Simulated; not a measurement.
`C=CB(C)Cl` + `[SiH3]C=S` → `C=CC([SiH3])=S` + `CBCl`  (formal exchange of groups at a C–B bond)

Isolated molecules relaxed with PBE0-D4/def2-TZVP; ΔE leaves out vibrations. CBS: MP2 limit from def2 TZ/QZ plus the TZ coupled-cluster correction, frozen cores. Functionals use def2-TZVPP. B3LYP here is the variant with VWN-RPA as its local correlation; programs differ in this. One conformer a species, not always the lowest.

```tsv
level	ΔE (kcal/mol)
PBE0-D4	5.1
B3LYP-D4	5.2
ωB97X-V	6.5
r2SCAN	4.7
B3LYP	5.9
CCSD/def2-TZVPP	7.5
CCSD(T)/def2-TZVPP	6.5
HF/def2-QZVPP	8.5
```

(1) What does CCSD(T)/CBS give? (An estimate is asked.)

Largest T1 diagnostic among the species: 0.017.

## Answers

(1) Computed: +6.5 kcal/mol. The listed levels differ from it by -1.4, -1.3, 0.0, -1.8, -0.6, 1.0, 0.0, 2.0 kcal/mol.

In def2-TZVPP, CCSD(T) changes the Hartree–Fock value by −1.9 kcal/mol (the triples alone add −1.0 kcal/mol) and MP2 changes it by −3.0 kcal/mol. From PBE to PBE0 (25 % exact exchange), in def2-TZVPP and without D4, ΔE moves by +0.9 kcal/mol.

CCSD(T)/CBS has its own doubt, a few kJ/mol and more with outer-core shells, so smaller differences from it don't rank the levels.

Wall times of runs on species here (7 to 11 atoms): PBE0-D4/def2-TZVPP single point (4 runs), 1.9 to 3.2 s each; CCSD(T)/def2-TZVPP single point (4 runs), 13 s to 2.1 min each. They ran on 2 to 4 threads of Arm Neoverse V1 or Arm Neoverse V2 (where recorded). Some hosts were shared with other jobs. The program was a development build.
